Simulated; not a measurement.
The numbers below are computed, except where a source is named.
Exchange energies: the exact (Fock) value of the Kohn-Sham orbitals and density-functional approximations, as 100 (|E| - |E exact|)/|E exact|, negative where the magnitude is too small. Species: Hf31+ [Kr] 4d5; Mc [Rn] 5f14 6d10 7s2 7p3; Zn+ [Ar] 3d10 4s1. Level of theory: non-relativistic Kohn-Sham, PBE, spin-polarised, spherical densities, point nucleus (a radial shooting solver on a logarithmic mesh with Libxc functionals). Every spin shell is full or empty, so the densities are truly spherical. Functionals are evaluated on that one density, not self-consistently.

functional	Hf31+	Mc	Zn+
exact (hartree)	-245.074	-620.459	-69.3147
LDA	-4.67	-3.26	-5.68
revPBE	-0.29	-0.30	+0.12
RPBE	-0.24	-0.28	+0.21
PW91	-0.04	0.00	+0.34
WC	-0.85	-0.57	-0.74
SOGGA	-2.20	-1.59	-2.40
r2SCAN	-0.17	-0.29	+0.21
TASK	-2.06	-1.61	-2.43

Run times: 3 timed runs behind this took 0.27 to 0.56 s of wall time each, on one thread (processor not recorded).
